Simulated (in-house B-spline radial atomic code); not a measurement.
Atomic self-consistent-field run: Sg⁹⁺. Computed with a B-spline radial code for spherical atoms: Dirac-Kohn-Sham BLYP, spherical fractional occupations, Fermi nucleus of rms radius 5.96664 fm.

Command:
```bash
python run_scf.py task.json out
```
Settings (nuclear radius in fm, mass in u):
```
Z                106
configuration    [Rn] 5f11
hamiltonian      dirac
method           b88,lyp
spin_polarised   False
nucleus          fermi
rms_radius       5.96664
atomic_mass      269.12849
speed_of_light   137.035999084
```

Output (hartree, bohr):
```
 radial grid: 66 intervals, B-splines of order 8, outer radius 19.7938 bohr

 iter        energy (Eh)    residual
    1      -40678.616584    2.85e+00
    2      -40707.249395    1.08e+00
    3      -40724.858267    2.44e-01
    4      -40725.664088    7.41e-02
    5      -40725.729440    2.73e-02
    6      -40725.738785    5.60e-03
    7      -40725.739274    1.43e-03
    8      -40725.739329    5.91e-05
    9      -40725.739330    7.81e-07

 total energy                    -40725.73933
 kinetic                           54943.8131
 electron-nucleus                -109323.5204
 Hartree                           14278.7742
 exchange-correlation               -624.8063

 first-order corrections (not in the total)
   Gaunt                            71.5610
   retardation                      -7.3666
   frequency dependence             -1.9681
   self-energy                      65.2351
   Uehling                         -20.8551
   Wichmann-Kroll                    1.2707
   recoil                            0.0427

 orbital      occ     eigenvalue          <r>       <r^2>       <1/r>     <1/r^2>       r_max    small
 1s1/2      2.000     -6073.6643    0.0108801 0.000170486     162.583     82559.5    0.006083  1.79e-01
 2s1/2      2.000     -1206.1271    0.0447023   0.0024461     42.7156     15258.1     0.03845  4.35e-02
 2p1/2      2.000     -1171.9561    0.0352258  0.00161289     42.9915     5305.29     0.02596  4.40e-02
 2p3/2      4.000      -878.9907    0.0475683   0.0027635     26.9148      1001.8     0.03692  3.45e-02
 3s1/2      2.000      -321.7739     0.117584   0.0160084     15.1867     3705.94      0.1098  1.52e-02
 3p1/2      2.000      -305.4169     0.109251    0.014097     15.1632     1359.18      0.1004  1.53e-02
 3p3/2      4.000      -235.4830     0.131253   0.0200773     10.8826     261.011      0.1218  1.25e-02
 3d3/2      4.000      -209.8244      0.11221   0.0147894     10.7857     147.878     0.09254  1.24e-02
 3d5/2      6.000      -197.0758     0.118373   0.0163308     10.0746     124.908     0.09793  1.17e-02
 4s1/2      2.000       -92.5958     0.252758   0.0723495     6.49747      1065.2      0.2431  5.83e-03
 4p1/2      2.000       -84.7694     0.248762     0.07069     6.40567     389.023      0.2377  5.75e-03
 4p3/2      4.000       -65.2856     0.289708   0.0953918     4.94467     76.2989      0.2774  4.67e-03
 4d3/2      4.000       -53.0258     0.281938   0.0915639     4.77586     41.9862      0.2635  4.44e-03
 4d5/2      6.000       -49.7041     0.293232   0.0988117     4.52334     35.5852      0.2741  4.21e-03
 5s1/2      2.000       -26.4211     0.505421    0.285876     2.98758     310.121      0.4884  2.13e-03
 5p1/2      2.000       -23.0413     0.516416    0.299764     2.88185     109.662      0.4951  2.03e-03
 5p3/2      4.000       -17.6784     0.598298      0.4017     2.31937     21.7854      0.5713  1.60e-03
 4f5/2      6.000       -33.5688      0.27357   0.0866206     4.30034     22.2159      0.2261  3.86e-03
 4f7/2      8.000       -32.6148     0.278884   0.0898631     4.20589     21.1354      0.2305  3.76e-03
 5d3/2      4.000       -12.7211     0.639834    0.463787     2.11469     11.0193       0.596  1.38e-03
 5d5/2      6.000       -11.9290     0.665267    0.501123     2.01304     9.32978      0.6184  1.29e-03
 6s1/2      2.000        -8.1039      1.03392     1.18736     1.33877     75.7047      0.9789  6.27e-04
 6p1/2      2.000        -6.9180      1.10214     1.35227     1.24155     24.7901       1.032  5.52e-04
 6p3/2      4.000        -5.7496      1.28058     1.82098     1.02503     4.98413       1.202  4.21e-04
 5f5/2      4.714        -6.1897     0.795058     0.73314     1.63142     4.47465      0.6839  8.90e-04
 5f7/2      6.286        -6.0349     0.811339    0.763288     1.59438     4.23229      0.6967  8.59e-04
```

Cost of the run: 3.4 s on 1 thread of Intel(R) Xeon(R) Platinum 8488C, on a shared host.

For the Dirac Hamiltonian the kinetic term is c α·p + (β - 1)c².
